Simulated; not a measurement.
`C=CCB(Cl)Cl` + `BO` → `BOC=C` + `CB(Cl)Cl` at 500 K and 1 bar (substitution at a C–C bond).

Gas-phase electronic energies from the program, PBE0-D4/def2-TZVP geometries. CBS: MP2 limit from def2 TZ/QZ plus the TZ coupled-cluster correction, frozen cores. This one scheme is used for every species. One conformer a species, not always the lowest.

| species | CCSD(T)/CBS energy (Eh) | H − E (kJ/mol) | S (J/(mol·K)) |
| --- | --- | --- | --- |
| `C=CCB(Cl)Cl` | -1061.58757 | 250.4 | 433.6 |
| `BO` | -101.80414 | 113.6 | 256.0 |
| `BOC=C` | -179.07799 | 213.8 | 332.4 |
| `CB(Cl)Cl` | -984.30310 | 146.9 | 364.5 |

H − E and S are ideal-gas, rigid-rotor, harmonic terms from PBE0-D4/def2-TZVP, for one conformer and one mirror image of each species. 1 Eh = 2625.50 kJ/mol, R = 8.31446 J/(mol·K).

**Question.** By hand: ΔE, ΔH, ΔS and ΔG.

**Answer.** ΔE = (-179.07799) + (-984.30310) − (-1061.58757) − (-101.80414) = 0.01062 Eh = 27.9 kJ/mol. Δ(H − E) = 213.8 + 146.9 − 250.4 − 113.6 = -3.3, so ΔH = 24.6 kJ/mol. ΔS = 332.4 + 364.5 − 433.6 − 256.0 = 7.3 J/(mol·K). ΔG = 24.6 − 500 × (7.3)/1000 = 21.0 kJ/mol.

**Question.** By hand: the equilibrium constant, and the temperature at which ΔG would vanish if ΔH and ΔS stayed fixed.

**Answer.** log₁₀ K = −ΔG/(RT ln 10) = -2.2. ΔG = 0 at ΔH/ΔS = 3370 K, far beyond where these terms or the molecules hold.

The number of gas molecules stays the same, so ΔS is small and ΔH decides. A doubt of 5 kJ/mol in ΔE shifts log₁₀ K by 0.5 here. Other conformers and mirror images would add mixing entropy, several J/(mol·K) or more a flexible species. Modes under 60 cm⁻¹, often nearly free rotors, make the harmonic entropy too high. These are equilibria of isolated gas molecules and say nothing of rates. Largest T1 diagnostic: 0.014 (customary marks: 0.02 for closed shells, 0.045 for open ones).

Wall times of runs on species here (5 to 11 atoms): PBE0-D4/def2-TZVP relaxation (4 runs), 3.9 to 51 s each; PBE0-D4/def2-TZVP vibrational analysis (4 runs), 13 s to 3.2 min each. They ran on 2 to 4 threads of Arm Neoverse V1 or Arm Neoverse V2 (where recorded). Some hosts were shared with other jobs. The program was a development build.
